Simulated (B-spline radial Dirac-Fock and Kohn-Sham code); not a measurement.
What relativity does to the binding energies of Fr⁸¹⁺

System: Fr⁸¹⁺, configuration 1s2 2s2 2p2.

Both columns are ΔSCF binding energies of the configuration average from a radial B-spline solver: non-relativistic Hartree-Fock with a point nucleus, and Dirac-Fock with a finite nucleus and the Coulomb interaction alone, averaged over the two j levels with weights 2j+1.

```
shell  Hartree-Fock (eV)  Dirac-Fock (eV)  shift (eV)  shift (%)
   1s            99497.8         111930.7   +12432.87     +12.50
   2s            23780.4          27546.0    +3765.59     +15.83
   2p            23562.4          25106.0    +1543.55      +6.55
```

Relativity binds 1s, 2s, 2p more strongly, among those listed most of all 2s in relative terms.

Values without a named source are computed, but for edge energies of neutral atoms, which are taken from tables.
